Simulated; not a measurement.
Reactions of `O[B](F)[InH2]`.

Program: an electronic-structure code. Geometries: PBE0-D4/def2-TZVP. ΔE: electronic, gas phase. CCSD(T)/CBS is the MP2 limit (def2-TZVPP, def2-QZVPP) plus CCSD(T) − MP2 in def2-TZVPP, frozen cores. This one scheme is used for every species, atoms too. Functionals use def2-TZVPP. B3LYP here is the variant with VWN-RPA as its local correlation; programs differ in this. No spin–orbit coupling; open shells (•) take unrestricted orbitals. Spin–orbit coupling would lower the free atoms: a little for B, F, O; strongly for In. Elements past krypton have def2 core potentials. For In outer-core shells are correlated without core-valence functions, so the limit isn't a true one: a few kJ/mol of doubt a bond, and 10 to 20 or more in all where bonds break to atoms. Each species was taken in one conformer, which may not be the lowest.

| reaction | ωB97X-V (kJ/mol) | B3LYP-D4 (kJ/mol) |
| --- | --- | --- |
| `O[B](F)[InH2]` + dimethylamine → `CN(C)B(O)F` + `[InH3]` | -121 | -122 |
| `O[B](F)[InH2]` + `CBBO` → `OBB(O)F` + `C[BH][InH2]` | -8 | -7 |
| `O[B](F)[InH2]` → B• + F• + 3 H• + In• + O• | 2334 | 2304 |
| `O[B](F)[InH2]` + `[SiH3]N[SiH3]` → `[SiH3][N]([SiH3])[InH2]` + `OBF` | -61 | -63 |
| `O[B](F)[InH2]` + CH₃NH₂ → `C[NH][InH2]` + `OBF` | -41 | -45 |
| `O[B](F)[InH2]` + `C=NCF` → `C=NB(O)F` + `F[CH2][InH2]` | -55 | -62 |
| `O[B](F)[InH2]` + `O[SiH2]PO` → `O[PH][InH2]` + `O[SiH2]B(O)F` | -17 | -20 |
| `O[B](F)[InH2]` + `CC(F)S[SiH3]` → `C[CH](F)[InH2]` + `OB(F)S[SiH3]` | -77 | -79 |
| `O[B](F)[InH2]` + `N[SiH3]` → `N[SiH2][InH2]` + `OBF` | -42 | -45 |
| `O[B](F)[InH2]` + `C=N` → `C=NB(O)F` + `[InH3]` | -78 | -82 |

Task: Give the CCSD(T)/CBS values in the same order. (An estimate is asked.)

Result: Computed: -118, -12, 2324, -75, -50, -59, -17, -80, -44, -71 kJ/mol.

Largest T1 diagnostic: 0.016, for `C[NH][InH2]`.

Wall times of runs on species here (4 to 13 atoms): PBE0-D4/def2-TZVPP single point (24 runs), 0.6 to 15 s each on 2 to 4 threads, plus one NVIDIA H100 GPU for one of the runs; PBE0-D4/def2-TZVP vibrational analysis (22 runs), 11 s to 3.6 min each on 2 to 4 threads, plus one NVIDIA H100 GPU for one of the runs. They ran on various AMD EPYC, Arm Neoverse and Intel Xeon processors (where recorded). Some hosts and some GPUs were shared, and the program was a development build.
